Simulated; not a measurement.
Reactions of CH9AlSSi2, SMILES `C[SiH]([SiH3])[S][AlH2]`.

Calculated with an electronic-structure code (gas phase, PBE0-D4/def2-TZVP geometries, no zero-point term in ΔE). CBS: MP2 limit from def2 TZ/QZ plus the TZ coupled-cluster correction, frozen cores. This one scheme is used for every species. DFT in def2-TZVPP. B3LYP here is the variant with VWN-RPA as its local correlation; programs differ in this. Elements past krypton have def2 core potentials. For As, I outer-core shells are correlated without core-valence functions, which leaves a few kJ/mol of doubt a bond. Scalar relativity is left out up to krypton. Each species was taken in one conformer, which may not be the lowest. Close contacts that the SMILES don't draw, and that count in the energies: H···Al 1.96 Å in `C[SiH]([SiH3])[S][AlH2]`.

```csv
reaction,ωB97M-V (eV),B3LYP-D4 (eV),r2SCAN-D4 (eV),CCSD/CBS(def2) (eV),CCSD(T)/CBS(def2) (eV)
`C[SiH]([SiH3])[S][AlH2]` + `[NH2][AlH2]` → `C[SiH]([SiH3])[NH][AlH2]` + `[AlH2][SH]`,0.19,0.13,0.27,0.15,0.19
`C[SiH]([SiH3])[S][AlH2]` + `[AlH2][NH][AlH2]` → `C[SiH]([SiH3])[NH][AlH2]` + `[AlH2][S][AlH2]`,-0.07,-0.11,0.00,-0.12,-0.08
`C[SiH]([SiH3])[S][AlH2]` + HI → `C[SiH]([SiH3])I` + `[AlH2][SH]`,-0.24,-0.27,-0.17,-0.32,-0.28
`C[SiH]([SiH3])[S][AlH2]` + `[AsH3]` → `C[SiH]([SiH3])[AsH2]` + `[AlH2][SH]`,0.38,0.31,0.42,0.32,0.36
`C[SiH]([SiH3])[S][AlH2]` + `CC=S` → `C[SiH]([SiH3])C=S` + `C[S][AlH2]`,1.15,1.07,1.23,1.12,1.14
```

Largest T1 diagnostic: 0.016, for `CC=S`.

Wall-clock times of runs on species here (2 to 15 atoms): PBE0-D4/def2-TZVPP single point (13 runs), 0.35 to 6.5 s each on 2 to 4 threads, plus one NVIDIA H100 GPU for one of the runs; PBE0-D4/def2-TZVP vibrational analysis (8 runs), 3.6 to 95 s each on 2 to 4 threads. They ran on various AMD EPYC, Arm Neoverse and Intel Xeon processors (where recorded). Some hosts and some GPUs were shared, and the program was a development build.
